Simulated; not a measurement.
Starting geometry of a relaxation: Sn2(CH3)2, start arrangement: linear.

```xyz
10

Sn     0.0000     0.0000    -1.3900
Sn     0.0000     0.0000     1.3900
C      0.0000     0.0000    -3.5400
H      1.0275     0.0000    -3.9038
H     -0.5137    -0.8898    -3.9038
H     -0.5137     0.8898    -3.9038
C      0.0000     0.0000     3.5400
H     -1.0275     0.0000     3.9038
H      0.5137    -0.8898     3.9038
H      0.5137     0.8898     3.9038
```
Charge 0, spin multiplicity 1.

### Question
Where does a relaxation with B3LYP (VWN5)-D3(BJ)/def2-TZVP with def2 ECPs, restricted as run take it?

### Answer
After 12 energy evaluations the energy has fallen by 53.3 kcal/mol and the network of the start is kept, and the end is three-dimensional, 9 bonds (2 C with 4 neighbours, 2 Sn with 2 neighbours). The end point (C2h): not proven a minimum (small imaginary modes left: 20i cm⁻¹).

Final geometry:
Bonds (Å): Sn1–Sn2 2.621, Sn1–C3 2.200, Sn2–C7 2.200, C3–H4 1.090, C3–H5 1.088, C3–H6 1.088, C7–H8 1.090, C7–H9 1.088, C7–H10 1.088; angles (°): Sn2–Sn1–C3 124.4, Sn1–Sn2–C7 124.4, Sn1–C3–H4 107.5, Sn1–C3–H5 109.9, Sn1–C3–H6 109.9, H4–C3–H5 109.6, H4–C3–H6 109.6, H5–C3–H6 110.3, Sn2–C7–H8 107.5, Sn2–C7–H9 109.9, Sn2–C7–H10 109.9, H8–C7–H9 109.6, H8–C7–H10 109.6, H9–C7–H10 110.3.

Another start of this set ends 9.07 kcal/mol lower at this level (three-dimensional, 9 bonds (2 C with 4 neighbours, 2 Sn with 2 neighbours); that end against this one: Sn–Sn 2.79 against 2.62 Å; C–Sn 2.30 against 2.20 Å; sorted bond angles differing by up to 56°; C–Sn–Sn–C torsions 92° against 180°; C2). Spin–orbit coupling is left out, which matters for heavy atoms. Bonds are judged by distance (1.2 times the sum of covalent radii, 1.32 for bridging hydrogen, 1.5 where pieces are held stiffly; atoms across a flat four-ring of two O, N, S or halogen bridges, and doubly bridged s-block atoms, are not joined).
